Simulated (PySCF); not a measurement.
Delta-SCF ions had no search for a lower state. Excitations are Tamm–Dancoff values on a coarser integration grid. The basis has no diffuse functions, so Rydberg states are missing or too high.

**C8H5F3O, SMILES `O=Cc1ccccc1C(F)(F)F` (O–C–C–C torsion 0°) (charge 0, multiplicity 1)**

These are CAM-B3LYP-D3(BJ)/def2-TZVP // CAM-B3LYP-D3(BJ)/def2-SVP in PySCF values and carry that method's errors.

| Quantity | Result |
|---|---|
| HOMO | -9.30 eV |
| dipole moment | 3.66 D |
| HOMO–LUMO gap | 8.07 eV |
| LUMO | -1.23 eV |
| S1 excitation (TDA) | 3.81 eV |
| S1 oscillator strength | 0.000 |
| brightest of the four lowest singlets (TDA) | 5.65 eV |
| T1 excitation (TDA) | 3.25 eV |
| S1–T1 gap (TDA) | 0.56 eV |
| vertical ionisation energy (Delta-SCF) | 9.93 eV |
| total energy | -682.6515 Ha |
| cost | very roughly 28 core-minutes |

```xyz
17

O     -1.3782     2.6569    -1.1548
C     -1.4584     1.5182    -0.7721
C     -0.2667     0.7451    -0.3042
C      0.9666     1.3973    -0.3236
C      2.1210     0.7485     0.0965
C      2.0494    -0.5678     0.5417
C      0.8257    -1.2319     0.5669
C     -0.3315    -0.5840     0.1469
C     -1.6431    -1.3283     0.1851
F     -2.1965    -1.4121    -1.0322
F     -1.5001    -2.5729     0.6415
F     -2.5338    -0.7146     0.9756
H     -2.4380     0.9952    -0.7538
H      0.9860     2.4287    -0.6792
H      3.0796     1.2703     0.0766
H      2.9511    -1.0861     0.8734
H      0.7668    -2.2625     0.9155
```
